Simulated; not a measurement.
All-electron atom: Db+ in [Rn] 5f14 6d2 7s2.

All-electron calculation, Dirac Kohn-Sham, revPBE, spin-unpolarised, spherical densities, point nucleus; open shells are shared between the two j in proportion to 2j + 1. Program: a radial shooting solver on a logarithmic mesh with Libxc functionals.

Energy parts (Ry):
| part | energy |
|---|---|
| total | -79587.1109 |
| kinetic | 107821.1874 |
| electron-nucleus | -215069.5488 |
| Hartree | 28899.3707 |
| exchange-correlation | -1238.1202 |

Orbitals (lengths in bohr, moments of r in powers of bohr; r(90%) holds 90 % of the orbital's charge):
orbital  occ.  eigenvalue (Ry)      <r^2>      <r>  r(90%)   <1/r>  small-component weight
1s1/2       2        -11894.07  0.0001742  0.01100  0.0208   162.0                1.76e-01
2s1/2       2        -2343.928   0.002509  0.04529  0.0727   42.32                4.28e-02
2p1/2       2        -2266.746   0.001671  0.03589  0.0621   42.04                4.29e-02
2p3/2       4        -1708.654   0.002825  0.04810  0.0784   26.61                3.38e-02
3s1/2       2        -616.0383    0.01643   0.1191   0.177   15.02                1.49e-02
3p1/2       2        -581.5307    0.01456   0.1111   0.169   14.85                1.49e-02
3p3/2       4        -448.5340    0.02056   0.1328   0.199   10.74                1.22e-02
3d3/2       4        -398.0064    0.01517   0.1136   0.177   10.65                1.21e-02
3d5/2       6        -373.6209    0.01671   0.1197   0.185   9.960                1.15e-02
4s1/2       2        -169.3432    0.07441   0.2564   0.367   6.408                5.69e-03
4p1/2       2        -153.3312    0.07311   0.2530   0.367   6.273                5.57e-03
4p3/2       4        -116.4441    0.09803   0.2937   0.423   4.873                4.54e-03
4d3/2       4        -92.36632    0.09432   0.2862   0.423   4.702                4.32e-03
4d5/2       6        -86.05496     0.1017   0.2974   0.438   4.459                4.09e-03
4f5/2       6        -54.34640    0.08961   0.2782   0.425   4.232                3.74e-03
4f7/2       8        -52.54416    0.09292   0.2835   0.433   4.141                3.65e-03
5s1/2       2        -41.05424     0.2970   0.5151   0.726   2.927                2.05e-03
5p1/2       2        -34.29375     0.3138   0.5283   0.750   2.805                1.93e-03
5p3/2       4        -24.33291     0.4207   0.6121   0.869   2.262                1.53e-03
5d3/2       4        -14.73877     0.4945   0.6600   0.956   2.047                1.29e-03
5d5/2       6        -13.29336     0.5363   0.6873   0.996   1.947                1.21e-03
6s1/2       2         -6.79297      1.376    1.110    1.57   1.235                5.26e-04
6p1/2       2         -4.66146      1.667    1.218    1.75   1.109                4.34e-04
6p3/2       4         -2.98204      2.476    1.483    2.14  0.8742                2.90e-04
5f5/2       6         -2.46826     0.9398   0.8876    1.38   1.485                7.46e-04
5f7/2       8         -2.22342     0.9994   0.9139    1.43   1.442                7.10e-04
7s1/2       2         -0.98056      9.439    2.900    4.19  0.4360                7.32e-05
6d3/2     0.8         -0.83586      5.675    2.202    3.39  0.5835                1.26e-04
6d5/2     1.2         -0.73708      6.568    2.366    3.66  0.5407                1.08e-04

The highest occupied level is 6d5/2 at -10.028 eV. The density falls to 0.001 e/bohr^3 at r = 4.51 bohr. Summed over all electrons, <r^2> = 72.30 bohr^2, which gives a Langevin (diamagnetic) susceptibility term of -57.3 x 10^-6 cm^3/mol.

Timing: the run behind this needed 0.23 s (wall time) on one thread (processor not recorded).
